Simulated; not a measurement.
## Abstraction of Cl: SiCl4 + GeH(CH3)2 → SiCl3 + GeH(CH3)2Cl

Species: SiCl4 (silicon tetrachloride) `Cl[Si](Cl)(Cl)Cl`, singlet; GeH(CH3)2, doublet; SiCl3 `Cl[Si](Cl)Cl`, doublet; GeH(CH3)2Cl, singlet. A radical takes Cl: the energy is the difference in strength between the Si–Cl bond broken and the Ge–Cl bond made.

Shapes, held fixed at every level: PBE0-D4/def2-TZVP. Programs: an electronic-structure code. The zero-point and thermal change to 298 K, harmonic and unscaled (PBE0-D4/def2-TZVP), is +1.8 kJ/mol.

Task: Estimate ΔH(298 K) of this reaction.

Result: The highest level, CCSD(T)/def2-TZVPP, gives ΔH(298 K) = +21.6 kJ/mol; the levels span +14.0 to +30.6. The column of differences is taken from that level and isn't an error. No measured value is set beside it here. Open shells run unrestricted. Relativity is left out for Ge. Outer-core shells of Ge are correlated, in sets that cover them unevenly.

| level | kind | ΔH(298 K) (kJ/mol) | less CCSD(T)/def2-TZVPP |
| --- | --- | --- | --- |
| MP2/def2-SVP | perturbation theory | +30.6 | +9.0 |
| MP2/def2-TZVPP | perturbation theory | +26.1 | +4.5 |
| HF/def2-SVP | Hartree–Fock | +16.1 | -5.5 |
| HF/def2-TZVPP | Hartree–Fock | +14.0 | -7.6 |
| PBE-D4/def2-TZVPP | GGA | +16.0 | -5.6 |
| BHLYP-D4/def2-TZVPP | global hybrid | +21.6 | 0.0 |
| wB97X-V/def2-TZVPP | range-separated hybrid | +22.3 | +0.7 |
| CCSD(T)/def2-TZVPP | coupled cluster or CI | +21.6 | 0.0 |

Time and hardware: 24 timed runs behind this (inputs of 4 to 11 atoms) took 1.7 s to 4.5 min of wall time each (median 8 s), on 2 to 4 threads of Arm Neoverse V1 or Arm Neoverse V2 (where recorded). For example: PBE-D4/def2-TZVPP single point (4 runs), 2.4 to 2.8 s each; CCSD(T)/def2-TZVPP single point (4 runs), 32 s to 4.5 min each. Each time covers all that its run computed. Some hosts were shared, so the times are rough. The program was a development build.
